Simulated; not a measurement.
A set of 12 reactions (substitution), with CCSD(T)/CBS values in kJ/mol:

```
                                                                   reaction     ΔE
      `N[SiH2][CH2][AlH2]` + `N[SiH2]N` → `N[SiH2]N[CH2][AlH2]` + `N[SiH3]`  120.9
                           `OC(Cl)[SiH2]Cl` + HCl → `OC(Cl)Cl` + `[SiH3]Cl`   46.4
                    `C=C(Cl)SC` + `O[SiH](F)S` → `CO[SiH](F)S` + `C=C(S)Cl`   62.1
                             `CC(Cl)[SiH2]Cl` + HI → `CC(Cl)I` + `[SiH3]Cl`   46.2
                                        `CC(N)C=N` + H–F → `CC(F)C=N` + NH₃    7.7
                    `C#C[CH2][GaH][CH3]` + H₂S → `[CH3][GaH][CH2]S` + `C#C`   29.6
                            `CSCCN` + `NC1(O)C=N1` → `CNC1(O)C=N1` + `NCCS`   28.3
     `C=[CH][In]([CH3])[Cl]` + `CSC(O)=S` → `COC(=S)SC` + `C=[CH][InH][Cl]`   78.2
                                             `CSCCN` + NH₃ → `NCCN` + CH₃SH   40.8
`[CH3][SnH]([CH3])[Cl]` + `CC(=O)[SeH]` → `C[Se]C(C)=O` + `[CH3][SnH2][Cl]`   39.9
                          `C=C(C)c1ccccc1` + `BN` → `BNC(=C)C` + `c1ccccc1`   19.8
                      `N=[C]([SeH])[InH2]` + NH₃ → `N=C(N)[SeH]` + `[InH3]`    7.7
```

Gas-phase electronic energies from the program, PBE0-D4/def2-TZVP geometries. CCSD(T)/CBS adds triple-zeta CCSD(T) − MP2 to the extrapolated MP2 energy (def2 sets, frozen cores). This one scheme is used for every species. Functionals use def2-TZVPP. B3LYP here is the variant with VWN-RPA as its local correlation; programs differ in this. def2 core potentials past Kr. For Ga, I, In, Se, Sn outer-core shells are correlated without core-valence functions, which leaves a few kJ/mol of doubt a bond. Scalar relativity is left out up to krypton. Each species was taken in one conformer, which may not be the lowest. Close contacts that the SMILES don't draw, and that count in the energies: S···Ga 2.67 Å in `[CH3][GaH][CH2]S`.

Give the mean, mean absolute and largest difference (level minus CCSD(T)/CBS, kJ/mol) for: PBE-D4, r2SCAN-D4, PBE0-D4, ωB97X-V, ωB97M-V, r2SCAN, PBE0, B3LYP, HF/def2-TZVPP, CCSD/def2-TZVPP, HF/def2-QZVPP, MP2/def2-QZVPP, MP2/CBS(def2), CCSD/CBS(def2). (Best estimate.)

The calculation gave: 
```tsv
level	mean	mean absolute	largest
PBE-D4	-3.8	5.8	-17.6
r2SCAN-D4	-3.7	6.2	-21.5
PBE0-D4	-2.9	5.8	-21.6
ωB97X-V	-5.6	8.1	-20.6
ωB97M-V	-3.3	5.8	-17.3
r2SCAN	-4.3	6.7	-21.7
PBE0	-4.6	7.1	-22.8
B3LYP	-7.6	9.7	-19.2
HF/def2-TZVPP	-10.1	14.4	-26.8
CCSD/def2-TZVPP	-2.5	4.6	-7.6
HF/def2-QZVPP	-10.1	14.3	-26.0
MP2/def2-QZVPP	3.2	3.9	7.7
MP2/CBS(def2)	3.9	4.9	8.6
CCSD/CBS(def2)	-0.8	1.9	3.8
```

The largest T1 diagnostic in the set is 0.016, for `CSC(O)=S` (customary mark 0.02).

CCSD(T)/CBS is a level of theory with its own doubt, and the functionals carry their triple-zeta basis error, so these figures describe this set and don't rank the functionals.

Wall-clock times of runs on species here (2 to 19 atoms): PBE-D4/def2-TZVPP single point (44 runs), 0.2 to 4.9 s each on 2 to 4 threads, plus one NVIDIA H100 GPU for 2 of the runs; r2SCAN-D4/def2-TZVPP single point (44 runs), 0.45 to 7.5 s each on 2 to 4 threads, plus one NVIDIA H100 GPU for 2 of the runs; B97M-V/def2-TZVPP single point (37 runs), 0.45 to 13 s each on 2 to 4 threads, plus one NVIDIA H100 GPU for one of the runs; CCSD(T)/def2-QZVPP single point (13 runs), 0.75 to 49 s each on 2 to 4 threads, plus one NVIDIA H100 GPU for 2 of the runs; PBE0-D4/def2-TZVP relaxation (44 runs), 0.6 to 79 s each on 2 to 4 threads, plus one NVIDIA H100 GPU for 2 of the runs; PBE0-D4/def2-TZVP vibrational analysis (34 runs), 1.2 s to 3.2 min each on 2 to 4 threads. They ran on various AMD EPYC, Arm Neoverse and Intel Xeon processors (where recorded). Some hosts and some GPUs were shared with other jobs. The program was a development build.
